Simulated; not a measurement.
Program: an electronic-structure code. Geometries: PBE0-D4/def2-TZVP. ΔE: electronic, gas phase. CCSD(T)/CBS is the MP2 limit (def2-TZVPP, def2-QZVPP) plus CCSD(T) − MP2 in def2-TZVPP, frozen cores. This one scheme is used for every species. DFT in def2-TZVPP. def2 core potentials past Kr. For Sn outer-core shells are correlated without core-valence functions, which leaves a few kJ/mol of doubt a bond. One conformer a species, not always the lowest.

Consider the cleavage of the Sn–Si bond: `Cl[Si](Cl)(Cl)[SnH3]` + `OC(F)(F)F` → `FC(F)(F)[O][SnH3]` + `Cl[SiH](Cl)Cl`.

`Cl[Si](Cl)(Cl)[SnH3]`:

Z-matrix (Å, degrees):
```
Si
Cl 1 2.046
Cl 1 2.046 2 107.8
Cl 1 2.046 2 107.8 3 116.2
Sn 1 2.561 2 111.0 3 -121.9
H 5 1.702 1 108.8 2 -179.9
H 5 1.702 1 108.7 2 -59.9
H 5 1.703 1 108.7 2 60.1
```

`OC(F)(F)F`:

```xyz
6

O     1.011    0.307    0.271
C    -0.285    0.096    0.000
F    -0.500   -0.137   -1.302
F    -0.967    1.168    0.354
F    -0.776   -0.961    0.662
H     1.517   -0.473    0.015
```

`FC(F)(F)[O][SnH3]`:

Z-matrix (Å, degrees):
```
C
F 1 1.361
F 1 1.348 2 105.5
F 1 1.333 2 107.0 3 113.7
O 1 1.309 2 112.5 3 -123.6
Sn 5 2.012 1 121.9 2 37.6
H 6 1.696 5 105.4 1 -80.2
H 6 1.696 5 106.2 1 41.6
H 6 1.694 5 100.0 1 161.2
```

`Cl[SiH](Cl)Cl`:

```xyz
5

Cl   -0.783   -1.809    0.308
Si   -0.050    0.041   -0.091
Cl   -0.411    1.267    1.485
Cl    1.951   -0.078   -0.412
H    -0.706    0.579   -1.290
```

```json
{"level": "BLYP-D4", "ΔE (eV)": "-0.16"}
{"level": "RPA@PBE/def2-TZVPP", "ΔE (eV)": "-0.24"}
```

**Question.** What does CCSD(T)/CBS give? (Best estimate.)

**Answer.** The calculation gave: -0.17 eV. The listed levels differ from it by 0.01, -0.07 eV.

Largest T1 diagnostic among the species: 0.013.

From r2SCAN to r2SCAN0 (25 % exact exchange), in def2-TZVPP and without D4, ΔE moves by +0.03 eV. In def2-TZVPP, CCSD(T) changes the Hartree–Fock value by +0.18 eV (the triples alone add +0.02 eV) and MP2 changes it by +0.20 eV.

CCSD(T)/CBS has its own doubt, a few kJ/mol and more with outer-core shells, so smaller differences from it don't rank the levels.

Wall-clock times of runs on species here (5 to 9 atoms): PBE0-D4/def2-TZVPP single point (4 runs), 1.4 to 12 s each on 2 to 4 threads; CCSD(T)/def2-QZVPP single point, 7.5 s on one NVIDIA H100 GPU, with 2 threads; PBE0-D4/def2-TZVP relaxation (4 runs), 6.5 to 60 s each on 2 to 4 threads; CCSD(T)/def2-TZVPP single point (4 runs), 17 s to 6.6 min each on 2 to 4 threads. They ran on various Arm Neoverse and Intel Xeon processors (where recorded). Some hosts and some GPUs were shared, so the times are rough. The program was a development build.
